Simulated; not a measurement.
The hassium ion Hs0.5+, configuration [Rn] 5f14 6d6 7s(up 1, down 0.5) (fractional occupations, a model configuration). Method: scalar-relativistic Kohn-Sham, PBEsol, spin-polarised, spherical densities, finite nucleus; open shells are filled with parallel spins first (spin-orbit coupling, left out, can overturn this in heavy ions); Fermi nuclear charge, rms radius 5.97 fm (estimated from 0.836 A^(1/3) + 0.57 fm); computed with a radial shooting solver on a logarithmic mesh with Libxc functionals.

Local quantities along the radius. ELF = 1/(1 + alpha^2) is the electron localisation function; alpha = (tau - tau_W)/tau_unif compares the Pauli kinetic energy density with that of the uniform gas (summed over spins). tau is taken from the large components.

| r (bohr) | ELF | alpha |
|---|---|---|
| 0.0006361 | 1.000 | 0.01355 |
| 0.000869 | 1.000 | 0.01663 |
| 0.001197 | 1.000 | 0.02135 |
| 0.001635 | 0.999 | 0.02861 |
| 0.002233 | 0.998 | 0.04085 |
| 0.003051 | 0.996 | 0.06328 |
| 0.004168 | 0.988 | 0.1087 |
| 0.005695 | 0.958 | 0.2107 |
| 0.007842 | 0.822 | 0.4652 |
| 0.01071 | 0.507 | 0.9858 |
| 0.01464 | 0.334 | 1.411 |
| 0.02 | 0.486 | 1.029 |
| 0.02732 | 0.721 | 0.6217 |
| 0.03732 | 0.711 | 0.6381 |
| 0.05139 | 0.411 | 1.198 |
| 0.07021 | 0.435 | 1.140 |
| 0.09592 | 0.692 | 0.6666 |
| 0.131 | 0.485 | 1.029 |
| 0.179 | 0.406 | 1.210 |
| 0.2446 | 0.705 | 0.6466 |
| 0.3368 | 0.416 | 1.184 |
| 0.4601 | 0.444 | 1.119 |
| 0.6286 | 0.633 | 0.7619 |
| 0.8588 | 0.466 | 1.070 |
| 1.173 | 0.501 | 0.9985 |
| 1.616 | 0.489 | 1.021 |
| 2.207 | 0.433 | 1.145 |
| 3.016 | 0.388 | 1.255 |
| 4.12 | 0.170 | 2.212 |
| 5.628 | 0.017 | 7.535 |
| 7.689 | 0.000 | 55.25 |

On this mesh the ELF has minima near r = 0.015, 0.060, 0.15, 0.39, 1.0 bohr, which separate the shells, and maxima near 0.032 (0.75), 0.096 (0.69), 0.24 (0.71), 0.63 (0.63), 1.4 (0.52).

Time and hardware: the run behind this took 0.49 s of wall time on one thread of Arm Neoverse N1. The host was shared, so the time is rough.
